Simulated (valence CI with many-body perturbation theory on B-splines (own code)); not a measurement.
# At⁶⁹⁺: what each term of the Hamiltonian does

Calculated by configuration interaction combined with many-body perturbation theory (CI+MBPT): six valence electrons over a frozen Dirac-Fock core [Ne], a basis of 9 s, 9 p, 8 d, 6 f, 3 g, 1 h functions for each j, with the one-electron correlation potential Σ1, the two-electron term Σ2, the three-electron term Σ3, Breit, model QED; selected CI, second order for the rest, scaled by the run's own slope (own B-spline code, finite nucleus).

No measured spectrum was set against this ion. As an estimate, large intervals hold to a few tenths of a per cent, small ones and those within an open d or f shell to about a per cent. Among the levels kept, up to 1100 cm⁻¹ of a level comes from second order outside the variational space, and about a tenth of that is noise between levels of different J, which matters for small intervals.

Each rung adds one term. CI alone is the Dirac-Coulomb CI over the frozen core; QED comes last and gives the full result, which names the levels. Energies are above (3s^2 3p1/2^2 3p3/2^2) J=2 on the same rung, in Ry.

Levels are named by their leading jj configuration (3d3/2^4 stands for four electrons in 3d with j = 3/2), which in mixed levels can hold well under half, so a name can repeat and another be missing.

| Level | CI alone | + Σ1 | + Σ2 | + Σ3 | + Breit | Full |
| --- | --- | --- | --- | --- | --- | --- |
| (3s^2 3p1/2^2 3p3/2^2) J=0 | 1.691 | 1.691 | 1.689 | 1.685 | 1.747 | 1.746 |
| (3s^2 3p1/2^2 3p3/2 3d3/2) J=2 | 20.915 | 20.894 | 20.862 | 20.843 | 20.788 | 20.666 |
| (3s^2 3p1/2^2 3p3/2 3d3/2) J=1 | 21.692 | 21.671 | 21.639 | 21.617 | 21.576 | 21.453 |
| (3s^2 3p1/2^2 3p3/2 3d3/2) J=3 | 21.774 | 21.753 | 21.722 | 21.699 | 21.587 | 21.465 |
| (3s^2 3p1/2^2 3p3/2 3d3/2) J=0 | 21.631 | 21.609 | 21.583 | 21.563 | 21.589 | 21.466 |
| (3s^2 3p1/2^2 3p3/2 3d5/2) J=4 | 32.750 | 32.745 | 32.721 | 32.697 | 32.320 | 32.226 |
| (3s^2 3p1/2^2 3p3/2 3d5/2) J=2 | 33.430 | 33.425 | 33.385 | 33.359 | 33.033 | 32.938 |
| (3s^2 3p1/2^2 3p3/2 3d5/2) J=3 | 35.049 | 35.045 | 34.989 | 34.950 | 34.597 | 34.503 |
| (3s^2 3p1/2^2 3p3/2 3d5/2) J=1 | 35.991 | 35.986 | 35.940 | 35.898 | 35.630 | 35.535 |
| (3s^2 3p1/2^2 3d3/2^2) J=2 | 42.729 | 42.687 | 42.630 | 42.586 | 42.477 | 42.232 |
| (3s^2 3p1/2^2 3d3/2^2) J=0 | 44.833 | 44.791 | 44.738 | 44.689 | 44.692 | 44.447 |
| (3s^2 3p1/2 3p3/2^3) J=1 | 50.845 | 50.866 | 50.889 | 50.887 | 50.346 | 50.384 |
| (3s^2 3p1/2 3p3/2^3) J=2 | 51.711 | 51.731 | 51.748 | 51.744 | 51.149 | 51.188 |
| (3s^2 3p1/2^2 3d3/2 3d5/2) J=3 | 55.010 | 54.984 | 54.915 | 54.864 | 54.465 | 54.248 |
| (3s^2 3p1/2^2 3d3/2 3d5/2) J=2 | 55.958 | 55.932 | 55.862 | 55.809 | 55.429 | 55.211 |
| (3s^2 3p1/2^2 3d3/2 3d5/2) J=4 | 56.473 | 56.447 | 56.379 | 56.323 | 55.821 | 55.604 |
| (3s^2 3p1/2^2 3d3/2 3d5/2) J=1 | 56.333 | 56.308 | 56.236 | 56.183 | 55.907 | 55.689 |
| (3s^2 3p1/2^2 3d5/2^2) J=4 | 68.073 | 68.063 | 67.983 | 67.924 | 67.212 | 67.022 |
| (3s 3p1/2^2 3p3/2^3) J=2 | 67.924 | 67.923 | 67.916 | 67.927 | 67.743 | 67.305 |

(1) How does the ionisation energy move along the ladder, and which term matters most?

Results:

(1) CI alone 8343.0, + Σ1 8344.0, + Σ2 8344.3, + Σ3 8343.5, + Breit 8335.2, + QED 8334.0 eV. The largest step is Breit, -8.2 eV. NIST lists 8330 ± 50 eV (theoretical).

The run behind this took 9.4 min (wall time) on one thread of Intel Xeon at 2.3 GHz. The host was shared with other jobs.
